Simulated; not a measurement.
The numbers below are computed, except where a source is named.
Species: Gd XXI. Configuration: [Kr] 4d8. Level of theory: scalar-relativistic Kohn-Sham, PBE, spin-unpolarised, spherical densities, point nucleus (a radial shooting solver on a logarithmic mesh with Libxc functionals).

Unscreened Slater integrals over Kohn-Sham orbitals (cm^-1). Empty in this configuration: 5s.

integral    value
F0(4d,4d)  345630
F2(4d,4d)  177420
F4(4d,4d)  120210
F0(4d,4p)  351190
F2(4d,4p)  181640
G1(4d,4p)  228990
G3(4d,4p)  145350
F0(4d,4s)  357770
G2(4d,4s)  180010
F0(4d,3d)  448750
F2(4d,3d)  120410
F4(4d,3d)   58567
G0(4d,3d)   38398
G2(4d,3d)   47620
G4(4d,3d)   37170
F0(4d,5s)  235270
G2(4d,5s)   27541
F0(4p,4p)  357650
F2(4p,4p)  188050
F0(4p,4s)  364520
G1(4p,4s)  248180
F0(4p,3d)  456850
F2(4p,3d)  122700
G1(4p,3d)   39350
G3(4p,3d)   39307
F0(4p,5s)  236930
G1(4p,5s)   23069
F0(4s,4s)  372010
F0(4s,3d)  470140
G2(4s,3d)   41332
F0(4s,5s)  238730
G0(4s,5s)   16719
F0(3d,3d)  903230
F2(3d,3d)  458090
F4(3d,3d)  294180
F0(3d,5s)  267390
G2(3d,5s)   11582
F0(5s,5s)  197520

Derived for the open shells (J is the average intra-shell exchange parameter used in DFT+U). 4d: Racah B = F2/49 - 5 F4/441 = 2258 cm^-1, C = 35 F4/441 = 9541 cm^-1, C/B = 4.23, F4/F2 = 0.678, J = (F2 + F4)/14 = 21260 cm^-1.

The run behind this took 0.12 s of wall time on one thread (processor not recorded).
